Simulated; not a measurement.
The numbers below are computed, except where a source is named.
Ionisation ladder of cerium, from Ce to Ce21+. Each ion is in the ground configuration listed by NIST, and IE = E(next ion) - E(this ion). Code: a radial shooting solver on a logarithmic mesh with Libxc functionals. Model: scalar-relativistic Kohn-Sham, LDA (Slater exchange, VWN5 correlation), spin-polarised, spherical densities, finite nucleus; open shells are filled with parallel spins first (spin-orbit coupling, left out, can overturn this in heavy ions); Fermi nuclear charge, rms radius 4.8771 fm.

[
 {"species": "Ce", "configuration": "[Xe] 4f1 5d1 6s2", "E (hartree)": "-8853.5051", "IE, Delta-SCF (eV)": "6.051", "-e(HOMO) (eV)": "3.425", "HOMO": "5d up", "IE, NIST (eV)": "5.539", "kind": "exp.", "error (eV)": "+0.512"},
 {"species": "Ce+", "configuration": "[Xe] 4f1 5d2", "E (hartree)": "-8853.2828", "IE, Delta-SCF (eV)": "9.785", "-e(HOMO) (eV)": "7.827", "HOMO": "5d up", "IE, NIST (eV)": "10.96", "kind": "semi-emp.", "error (eV)": "-1.171"},
 {"species": "Ce2+", "configuration": "[Xe] 4f2", "E (hartree)": "-8852.9232", "IE, Delta-SCF (eV)": "21.271", "-e(HOMO) (eV)": "13.684", "HOMO": "4f up", "IE, NIST (eV)": "20.197", "kind": "semi-emp.", "error (eV)": "+1.074"},
 {"species": "Ce3+", "configuration": "[Xe] 4f1", "E (hartree)": "-8852.1415", "IE, Delta-SCF (eV)": "38.299", "-e(HOMO) (eV)": "29.302", "HOMO": "4f up", "IE, NIST (eV)": "36.91", "kind": "semi-emp.", "error (eV)": "+1.393"},
 {"species": "Ce4+", "configuration": "[Xe]", "E (hartree)": "-8850.7340", "IE, Delta-SCF (eV)": "66.619", "-e(HOMO) (eV)": "60.248", "HOMO": "5p", "IE, NIST (eV)": "65.6", "kind": "semi-emp.", "error (eV)": "+1.069"},
 {"species": "Ce5+", "configuration": "[Kr] 4d10 5s2 5p5", "E (hartree)": "-8848.2858", "IE, Delta-SCF (eV)": "79.642", "-e(HOMO) (eV)": "73.101", "HOMO": "5p down", "IE, NIST (eV)": "78", "kind": "semi-emp.", "error (eV)": "+2.042"},
 {"species": "Ce6+", "configuration": "[Kr] 4d10 5s2 5p4", "E (hartree)": "-8845.3591", "IE, Delta-SCF (eV)": "92.921", "-e(HOMO) (eV)": "86.283", "HOMO": "5p down", "IE, NIST (eV)": "91", "kind": "theory", "error (eV)": "+1.921"},
 {"species": "Ce7+", "configuration": "[Kr] 4d10 5s2 5p3", "E (hartree)": "-8841.9443", "IE, Delta-SCF (eV)": "109.91", "-e(HOMO) (eV)": "102.81", "HOMO": "5p up", "IE, NIST (eV)": "106", "kind": "theory", "error (eV)": "+3.9"},
 {"species": "Ce8+", "configuration": "[Kr] 4d10 5s2 5p2", "E (hartree)": "-8837.9051", "IE, Delta-SCF (eV)": "124.35", "-e(HOMO) (eV)": "117.13", "HOMO": "5p up", "IE, NIST (eV)": "125", "kind": "theory", "error (eV)": "-0.6"},
 {"species": "Ce9+", "configuration": "[Kr] 4d10 5s2 5p1", "E (hartree)": "-8833.3353", "IE, Delta-SCF (eV)": "138.92", "-e(HOMO) (eV)": "131.68", "HOMO": "5p up", "IE, NIST (eV)": "140", "kind": "theory", "error (eV)": "-1.1"},
 {"species": "Ce10+", "configuration": "[Kr] 4d10 5s2", "E (hartree)": "-8828.2300", "IE, Delta-SCF (eV)": "176.67", "-e(HOMO) (eV)": "168.87", "HOMO": "5s", "IE, NIST (eV)": "172", "kind": "theory", "error (eV)": "+4.7"},
 {"species": "Ce11+", "configuration": "[Kr] 4d10 5s1", "E (hartree)": "-8821.7373", "IE, Delta-SCF (eV)": "194.35", "-e(HOMO) (eV)": "186.45", "HOMO": "5s up", "IE, NIST (eV)": "192.2", "kind": "semi-emp.", "error (eV)": "+2.1"},
 {"species": "Ce12+", "configuration": "[Kr] 4d10", "E (hartree)": "-8814.5950", "IE, Delta-SCF (eV)": "313.55", "-e(HOMO) (eV)": "298.96", "HOMO": "4d", "IE, NIST (eV)": "312", "kind": "theory", "error (eV)": "+1.5"},
 {"species": "Ce13+", "configuration": "[Kr] 4d9", "E (hartree)": "-8803.0724", "IE, Delta-SCF (eV)": "343.36", "-e(HOMO) (eV)": "328.46", "HOMO": "4d down", "IE, NIST (eV)": "340", "kind": "theory", "error (eV)": "+3.4"},
 {"species": "Ce14+", "configuration": "[Kr] 4d8", "E (hartree)": "-8790.4543", "IE, Delta-SCF (eV)": "373.78", "-e(HOMO) (eV)": "358.59", "HOMO": "4d down", "IE, NIST (eV)": "371", "kind": "theory", "error (eV)": "+2.8"},
 {"species": "Ce15+", "configuration": "[Kr] 4d7", "E (hartree)": "-8776.7181", "IE, Delta-SCF (eV)": "404.78", "-e(HOMO) (eV)": "389.32", "HOMO": "4d down", "IE, NIST (eV)": "403", "kind": "theory", "error (eV)": "+1.8"},
 {"species": "Ce16+", "configuration": "[Kr] 4d6", "E (hartree)": "-8761.8426", "IE, Delta-SCF (eV)": "436.30", "-e(HOMO) (eV)": "420.60", "HOMO": "4d down", "IE, NIST (eV)": "435", "kind": "theory", "error (eV)": "+1.3"},
 {"species": "Ce17+", "configuration": "[Kr] 4d5", "E (hartree)": "-8745.8089", "IE, Delta-SCF (eV)": "476.50", "-e(HOMO) (eV)": "460.12", "HOMO": "4d up", "IE, NIST (eV)": "472", "kind": "theory", "error (eV)": "+4.5"},
 {"species": "Ce18+", "configuration": "[Kr] 4d4", "E (hartree)": "-8728.2978", "IE, Delta-SCF (eV)": "509.95", "-e(HOMO) (eV)": "493.29", "HOMO": "4d up", "IE, NIST (eV)": "509", "kind": "theory", "error (eV)": "+0.9"},
 {"species": "Ce19+", "configuration": "[Kr] 4d3", "E (hartree)": "-8709.5576", "IE, Delta-SCF (eV)": "543.95", "-e(HOMO) (eV)": "527.03", "HOMO": "4d up", "IE, NIST (eV)": "543", "kind": "theory", "error (eV)": "+0.9"},
 {"species": "Ce20+", "configuration": "[Kr] 4d2", "E (hartree)": "-8689.5679", "IE, Delta-SCF (eV)": "578.47", "-e(HOMO) (eV)": "561.30", "HOMO": "4d up", "IE, NIST (eV)": "579", "kind": "theory", "error (eV)": "-0.5"},
 {"species": "Ce21+", "configuration": "[Kr] 4d1", "E (hartree)": "-8668.3096", "IE, Delta-SCF (eV)": "613.45", "-e(HOMO) (eV)": "596.07", "HOMO": "4d up", "IE, NIST (eV)": "613", "kind": "theory", "error (eV)": "+0.5"}
]

Reference values: NIST Atomic Spectra Database (exp. = measured, semi-emp. = semi-empirical, theory = theoretical value adopted there). Errors are taken from the NIST values before rounding. The ionisation energy per charge of the ion left behind rises most, in proportion, at Ce12+ ([Kr] 4d10), from 16.196 to 24.119 eV. Against the entries that are not theoretical the mean signed error is +1.9 % and the largest -10.7 %. Open shells are spherical and high-spin; term and fine-structure splittings are not resolved. Spin-orbit splitting is averaged out at the scalar-relativistic level.

Timing: 23 timed runs behind this took 0.2 to 0.33 s of wall time each (median 0.25 s), on one thread (processor not recorded).
